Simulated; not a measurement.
The francium ion Fr4+, configuration [Hg] 6p1 7p2 (not the ground configuration). All-electron calculation, Dirac Kohn-Sham, BLYP, spin-unpolarised, spherical densities, point nucleus; open shells fill j = l - 1/2 first. Program: a radial shooting solver on a logarithmic mesh with Libxc functionals.

Normalised radial functions P(r) = r R(r) (large component), r in bohr:

r,5p3/2
0.0005778,0.0008
0.0009263,0.0020
0.001485,0.0048
0.002381,0.0112
0.003848,0.0262
0.006168,0.0577
0.009889,0.1191
0.01585,0.2200
0.02542,0.3335
0.04075,0.3340
0.06533,0.0244
0.1056,-0.4559
0.1693,-0.2191
0.2714,0.6630
0.435,0.1358
0.6974,-1.1905
1.118,-0.9022
1.793,-0.1705
2.897,-0.0057
4.644,0.0000
7.446,0.0000
11.94,0.0000

5p3/2: eigenvalue -183.71 eV, 3 radial nodes at r = 0.0669, 0.190, 0.454 bohr, <r> = 0.869 bohr, 90 % of the charge inside 1.24 bohr.

The calculation behind this needed 0.26 s (wall time) on one thread (processor not recorded).
